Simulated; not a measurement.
Dispersion coefficients C6 (hartree bohr^6) between ground-configuration atoms and ions, from the Casimir-Polder integral (3/pi) of alpha_A(iw) alpha_B(iw). Calculated with a radial shooting solver on a logarithmic mesh with Libxc functionals: scalar-relativistic Kohn-Sham, LB94 model potential, spin-polarised, spherical densities, finite nucleus; open shells are filled with parallel spins first (spin-orbit coupling, left out, can overturn this in heavy ions); Fermi nuclear charge, rms radius of each element as measured or else 0.836 A^(1/3) + 0.57 fm. Response by self-consistent Sternheimer equations with the Hartree and adiabatic LDA kernel, the relativistic mass of each level held fixed and spin-orbit coupling left out. For heavy and open-shell atoms this level of theory can miss by tens of per cent.

C6     Ag2+      P    Rh+     Th     Xe   Ni2+
Ag2+  30.72
P     67.74  205.6
Rh+   47.19  116.9  75.48
Th    189.2  623.4  336.4   2023
Xe    86.85  237.7  144.1  696.4  284.1
Ni2+  15.97  34.43  24.32  96.33  44.42  8.355

Static polarisabilities (bohr^3): Ag2+ ([Kr] 4d9) 5.902, P ([Ne] 3s2 3p3) 27.58, Rh+ ([Kr] 4d8) 12.12, Th ([Rn] 6d2 7s2) 119.6, Xe ([Xe]) 27.03, Ni2+ ([Ar] 3d8) 2.987. The combination rule 2 Ca Cb / ((alpha_b/alpha_a) Ca + (alpha_a/alpha_b) Cb) gives 67.35 for Ag2+-P, against 67.74 from the integral.

Time and hardware: 6 timed runs behind this took 1.3 to 5.9 s of wall time each (median 3.1 s), on one thread (processor not recorded).
